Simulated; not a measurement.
`[SiH3][Ga]1[O][SiH2][S]1` + `N=C1C[SiH2]1` → `[SiH3]/N=C1\C[SiH2]1` + `[O]1[SiH2][S][GaH]1`  (cleavage of the Si–Ga bond)

Calculated with an electronic-structure code (gas phase, PBE0-D4/def2-TZVP geometries, no zero-point term in ΔE). CCSD(T)/CBS adds triple-zeta CCSD(T) − MP2 to the extrapolated MP2 energy (def2 sets, frozen cores). Functionals use def2-TZVPP. B3LYP here is the variant with VWN-RPA as its local correlation; programs differ in this. For Ga outer-core shells are correlated without core-valence functions, which leaves a few kJ/mol of doubt a bond. Scalar relativity is left out up to krypton. Each species was taken in one conformer, which may not be the lowest.

`[SiH3][Ga]1[O][SiH2][S]1`:

Z-matrix (Å, degrees):
```
Si
S 1 2.165
Ga 1 2.613 2 54.4
O 1 1.646 2 98.6 3 0.0
H 1 1.485 2 111.4 3 118.8
H 1 1.485 2 111.4 3 -118.8
Si 3 2.386 1 167.0 2 180.0
H 7 1.485 3 108.9 1 -60.7
H 7 1.484 3 109.4 1 179.1
H 7 1.485 3 108.9 1 58.9
```

`N=C1C[SiH2]1`:

Z-matrix (Å, degrees):
```
C
C 1 1.510
Si 1 1.883 2 64.5
H 1 1.089 2 116.2 3 112.0
H 1 1.090 2 116.2 3 -111.9
N 2 1.256 1 139.8 3 -179.9
H 3 1.479 1 118.6 2 106.7
H 3 1.479 1 118.6 2 -106.8
H 6 1.026 2 110.6 1 -0.0
```

`[SiH3]/N=C1\C[SiH2]1`:

Z-matrix (Å, degrees):
```
Si
N 1 1.755
H 1 1.489 2 110.8
H 1 1.481 2 108.3 3 -119.6
H 1 1.489 2 110.8 3 120.7
C 2 1.252 1 122.2 3 -60.4
Si 6 1.850 2 153.5 1 -179.5
C 6 1.512 2 139.2 1 -0.1
H 7 1.480 6 121.0 2 -78.9
H 7 1.480 6 120.9 2 77.8
H 8 1.090 6 115.9 2 68.0
H 8 1.090 6 116.0 2 -67.0
```

`[O]1[SiH2][S][GaH]1`:

Z-matrix (Å, degrees):
```
Si
S 1 2.170
Ga 1 2.604 2 54.1
O 1 1.647 2 98.2 3 -0.0
H 1 1.484 2 111.3 3 118.7
H 1 1.484 2 111.3 3 -118.7
H 3 1.539 1 166.9 2 179.9
```

| level | ΔE (kJ/mol) | difference from CCSD(T)/CBS |
| --- | --- | --- |
| PBE-D4 | 7.3 | 8.5 |
| r2SCAN-D4 | -3.4 | -2.2 |
| PBE0-D4 | 4.1 | 5.3 |
| B3LYP-D4 | -4.4 | -3.2 |
| ωB97X-V | -5.3 | -4.1 |
| PBE | 9.3 | 10.5 |
| r2SCAN | -2.9 | -1.7 |
| PBE0 | 5.7 | 6.9 |
| MP2/def2-TZVPP | -12.0 | -10.8 |
| SCS-MP2/def2-TZVPP | -12.2 | -11.0 |
| CCSD(T)/def2-TZVPP | -3.6 | -2.4 |
| HF/def2-QZVPP | -17.1 | -15.9 |
| MP2/def2-QZVPP | -11.3 | -10.1 |
| SCS-MP2/def2-QZVPP | -11.9 | -10.7 |
| MP2/CBS(def2) | -9.6 | -8.4 |
| CCSD/CBS(def2) | -1.5 | -0.3 |
| CCSD(T)/CBS | -1.2 | 0 |

Largest T1 diagnostic among the species: 0.015.

The D4 term adds −3.1 kJ/mol with B3LYP and −1.5 kJ/mol with PBE0; it sums over pairs of atoms, weighted by their polarisabilities, and B3LYP, whose exchange is more repulsive, gets the larger term. From PBE to PBE0 (25 % exact exchange), in def2-TZVPP and without D4, ΔE moves by −3.7 kJ/mol. In def2-TZVPP, CCSD(T) changes the Hartree–Fock value by +11.7 kJ/mol (the triples alone add +0.3 kJ/mol) and MP2 changes it by +3.3 kJ/mol.

CCSD(T)/CBS has its own doubt, a few kJ/mol and more with outer-core shells, so smaller differences from it don't rank the levels.

Wall times of runs on species here (7 to 12 atoms): PBE-D4/def2-TZVPP single point (4 runs), 2.3 to 4.2 s each on 2 to 4 threads, plus one NVIDIA H100 GPU for one of the runs; B3LYP-D4/def2-TZVPP single point (4 runs), 3.9 to 8 s each on 2 to 4 threads, plus one NVIDIA H100 GPU for one of the runs; r2SCAN-D4/def2-TZVPP single point (4 runs), 3.8 to 9 s each on 2 to 4 threads, plus one NVIDIA H100 GPU for one of the runs; MP2/def2-QZVPP single point (4 runs), 8 to 29 s each on 2 to 4 threads, plus one NVIDIA H100 GPU for one of the runs; PBE0-D4/def2-TZVP relaxation (4 runs), 27 to 87 s each on 2 to 4 threads, plus one NVIDIA H100 GPU for one of the runs; PBE0-D4/def2-TZVP vibrational analysis (3 runs), 1.8 to 2.8 min each on 2 threads, plus one NVIDIA H100 GPU for one of the runs. They ran on various AMD EPYC, Arm Neoverse and Intel Xeon processors. The hosts and some GPUs were shared, so the times are rough. The program was a development build.
